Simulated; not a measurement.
Species: Rf4+. Configuration: [Hg] 5f14 6p5.75 7s0.25 (fractional occupations, a model configuration). Method: scalar-relativistic Kohn-Sham, BLYP, spin-polarised, spherical densities, finite nucleus; open shells are filled with parallel spins first (spin-orbit coupling, left out, can overturn this in heavy ions); Fermi nuclear charge, rms radius 5.95 fm (estimated from 0.836 A^(1/3) + 0.57 fm); computed with a radial shooting solver on a logarithmic mesh with Libxc functionals.

X-ray form factor f0, the Fourier transform of the density (f0(0) = 100):

sin(theta)/lambda (1/angstrom),f0 (electrons)
0.05,99.201
0.1,96.919
0.15,93.461
0.2,89.220
0.25,84.578
0.3,79.849
0.4,70.943
0.5,63.349
0.6,57.106
0.8,47.669
1,40.888
1.25,34.587
1.5,29.595
2,21.763

The calculation behind this took 0.33 s (wall time) on one thread (processor not recorded).
